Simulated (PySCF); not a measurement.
Compound: C₃H₁₀Ge₃.
SMILES with atom numbers: `[CH3:1][C:2]#[C:3][GeH2:4][GeH2:5][GeH3:6]` (hydrogens: H7, H8, H9 on C1; H10, H11 on Ge4; H12, H13 on Ge5; H14, H15, H16 on Ge6)

Geometry (PBE0-D3(BJ)/def2-SVP, Å), atoms numbered from 1 in this order:
```
atom  x, y, z in Å
C1     2.824   -1.702    0.276
C2     2.023   -0.548   -0.087
C3     1.360    0.427   -0.396
Ge4    0.195    1.863   -0.814
Ge5   -1.805    1.521    0.511
Ge6   -2.406   -0.824    0.417
H7     3.299   -2.148   -0.612
H8     2.206   -2.478    0.754
H9     3.622   -1.423    0.982
H10    0.892    3.200   -0.504
H11   -0.140    1.806   -2.317
H12   -2.960    2.398   -0.015
H13   -1.529    1.922    1.975
H14   -2.546   -1.272   -1.050
H15   -3.744   -1.078    1.139
H16   -1.310   -1.668    1.091
```

The closed-shell ground state was solved at several levels (PySCF, density fitting, gas phase). The calculation is non-relativistic and has no spin–orbit coupling, an omission that weighs most on germanium.

```
                       level  basis functions  total energy (Eh)  HOMO (eV)  LUMO (eV)  gap (eV)  dipole (D)
               PBE0/pcSseg-1              224         -6349.6887      -7.32      -0.07      7.25        1.19
B3LYP/pcJ-1 (pcSseg-1 on Ge)              304         -6350.8176      -7.09      -0.30      6.79        1.16
```

**Question.** Estimate the row for wB97X-D/def2-SVPD, a basis of 254 functions; the other rows only guide the guess.

**Answer.** Total energy -6350.5836 Eh, HOMO -9.02 eV, LUMO 1.34 eV, gap 10.36 eV, dipole 1.14 D.

**Question.** Over all these levels, which gives the widest orbital gap and which the narrowest?

**Answer.** wB97X-D/def2-SVPD (range-separated hybrid) has the widest, 10.36 eV, and B3LYP/pcJ-1 (pcSseg-1 on Ge) (global hybrid, 20 % exact exchange) the narrowest, 6.79 eV. Functional and basis both differ between the two, so the spread mixes both effects.

**Question.** How far do the dipole and the HOMO energy spread over the levels?

**Answer.** The dipole runs from 1.14 to 1.19 D (mean 1.16 D) and the HOMO from -9.02 to -7.09 eV.

One conformer stands for the species.

wB97X-D is run here without its empirical dispersion term; that term would change no orbital, density or response property at a fixed geometry.

Run times: 3 timed runs behind this (inputs of 16 atoms) needed 51 s to 7.7 min of wall time each, on one thread of Arm Neoverse V2. For example: PBE0/pcSseg-1 NMR shielding, 51 s; TDDFT wB97X-D/def2-SVPD, 7.7 min. Each time covers all that its run computed. The hosts were shared, so the times are rough.
